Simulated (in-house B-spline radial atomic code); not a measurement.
Checks on a self-consistent run for Ra7+, [Xe] 4f14 5d9 6s2 6p1 8f1. Method: Dirac-Hartree-Fock, average of configuration, Fermi nucleus of rms radius 5.7211 fm. Calculated with a B-spline radial code for spherical atoms.

```
orbital        q       ε (Eh)     <1/r>         <r²>  small-component weight
  1s1/2        2  -3849.51218   113.392  0.000296345                 0.11483
  2s1/2        2   -716.39428   28.4181   0.00439528                0.026853
  2p1/2        2   -688.84459   28.3279   0.00306412                0.026935
  2p3/2        4   -575.68005   21.6362   0.00423176                0.023178
  3s1/2        2   -183.39759   10.3951    0.0283653               0.0091705
  3p1/2        2   -170.94729   10.2905    0.0256598                0.009107
  3p3/2        4   -144.89624   8.53597    0.0318153               0.0080221
  3d3/2        4   -125.03255    8.4182    0.0240963               0.0078771
  3d5/2        6   -119.67502   8.04771     0.025749               0.0075946
  4s1/2        2    -49.36371   4.42923     0.133136               0.0032383
  4p1/2        2    -43.79288   4.31708       0.1339               0.0031382
  4p3/2        4    -37.07211   3.73543     0.161449               0.0027528
  4d3/2        4    -28.09315   3.54198     0.163751               0.0025348
  4d5/2        6    -26.83399   3.41303     0.172953               0.0024312
  5s1/2        2    -13.56641   1.90872     0.599992              0.00095712
  5p1/2        2    -11.37763   1.79767     0.662058              0.00087178
  5p3/2        4     -9.87926   1.59368     0.793465              0.00075084
  4f5/2        6    -15.03134   3.11698     0.172924               0.0020735
  4f7/2        8    -14.72166   3.06853     0.177727               0.0020311
  5d3/2      3.6     -6.60330   1.38899      1.01521              0.00059575
  5d5/2      5.4     -6.38088   1.34255      1.07312              0.00056569
  6s1/2        2     -4.57104  0.867948      2.59456              0.00027382
  6p1/2  0.33333     -3.96351  0.796749      3.03599              0.00023797
  6p3/2  0.66667     -3.63550  0.725173      3.53985              0.00020804
  8f5/2  0.42857     -0.73853   0.19234      61.9511              3.3402e-05
  8f7/2  0.57143     -0.73634  0.191453      62.3629              3.3109e-05
```

Electron-electron repulsion V_ee = 8716.2599 hartree.

(1) What total energy follows from the eigenvalues?

(2) Does the Dirac virial theorem hold?

(3) What diamagnetic shielding (Lamb formula) and susceptibility (Langevin formula) do the radii give?

## Answers

(1) The eigenvalues count the repulsion twice, so E = Σqε - V_ee = -16295.875 - 8716.260 = -25012.135 hartree; the run printed -25012.135.

(2) For a point nucleus E = -2c²Σq·w, with w the small-component weight. Here Σq·w = 0.6655 and c = 137.0360, so the ratio E/(-2c²Σq·w) is 1.000696; the finite nucleus accounts for the departure from 1.

(3) σ = (α²/3)Σq<1/r> = 723.339/(3·137.036²) = 12840 ppm, and χ = -0.79199×10⁻⁶·Σq<r²> = -72.66×10⁻⁶ cm³/mol with Σq<r²> = 91.746 bohr². Both are non-relativistic formulas without the paramagnetism of open shells; for so heavy an element the full relativistic shielding is larger by tens of per cent and can be twice as large.

Timing: the run behind this took 1.9 s of wall time on one thread (processor not recorded).
